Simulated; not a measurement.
`Cl[SiH2][SiH]1CC1` → `C[Si]1(Cl)C[SiH2]1`  (isomerisation)

Program: an electronic-structure code. Geometries: PBE0-D4/def2-TZVP. ΔE: electronic, gas phase. CCSD(T)/CBS is the MP2 limit (def2-TZVPP, def2-QZVPP) plus CCSD(T) − MP2 in def2-TZVPP, frozen cores. DFT in def2-TZVPP. B3LYP here is the variant with VWN-RPA as its local correlation; programs differ in this. One conformer a species, not always the lowest. Close contacts that the SMILES don't draw, and that count in the energies: H···Si 1.62 Å in `C[Si]1(Cl)C[SiH2]1`.

| level | ΔE (kJ/mol) | difference from CCSD(T)/CBS |
| --- | --- | --- |
| PBE-D4 | -27.1 | -4.5 |
| r2SCAN-D4 | -21.5 | 1.1 |
| B3LYP-D4 | -23.5 | -0.9 |
| ωB97M-V | -35.6 | -13.0 |
| B2PLYP | -20.1 | 2.5 |
| r2SCAN | -20.9 | 1.7 |
| B3LYP | -18.6 | 4.0 |
| HF/def2-TZVPP | -3.0 | 19.6 |
| MP2/def2-TZVPP | -21.6 | 1.0 |
| SCS-MP2/def2-TZVPP | -16.5 | 6.1 |
| CCSD/def2-TZVPP | -21.5 | 1.1 |
| CCSD(T)/def2-TZVPP | -23.7 | -1.1 |
| HF/def2-QZVPP | -2.6 | 20.0 |
| SCS-MP2/def2-QZVPP | -15.2 | 7.4 |
| HF/CBS(def2) | -2.6 | 20.0 |
| MP2/CBS(def2) | -20.5 | 2.1 |
| CCSD(T)/CBS | -22.6 | 0 |

Largest T1 diagnostic among the species: 0.013.

The D4 term adds −4.9 kJ/mol with B3LYP and −2.5 kJ/mol with PBE0; it sums over pairs of atoms, weighted by their polarisabilities, and B3LYP, whose exchange is more repulsive, gets the larger term. From PBE to PBE0 (25 % exact exchange), in def2-TZVPP and without D4, ΔE moves by +3.1 kJ/mol. In def2-TZVPP, CCSD(T) changes the Hartree–Fock value by −20.7 kJ/mol (the triples alone add −2.2 kJ/mol) and MP2 changes it by −18.6 kJ/mol.

CCSD(T)/CBS has its own doubt, a few kJ/mol and more with outer-core shells, so smaller differences from it don't rank the levels.

Wall times of runs on species here (12 atoms): PBE-D4/def2-TZVPP single point (2 runs), 1.8 to 3.6 s each; PBE0-D4/def2-TZVPP single point (2 runs), 2.2 to 4.2 s each; B3LYP-D4/def2-TZVPP single point (2 runs), 3.6 to 6.5 s each; wB97M-V/def2-TZVPP single point (2 runs), 7.5 to 15 s each; PBE0-D4/def2-TZVP relaxation (2 runs), 19 to 33 s each; CCSD(T)/def2-TZVPP single point (2 runs), 53 s to 3.3 min each. They ran on 4 threads of Arm Neoverse V2 or Intel Xeon 6975P-C. The hosts were shared with other jobs. The program was a development build.
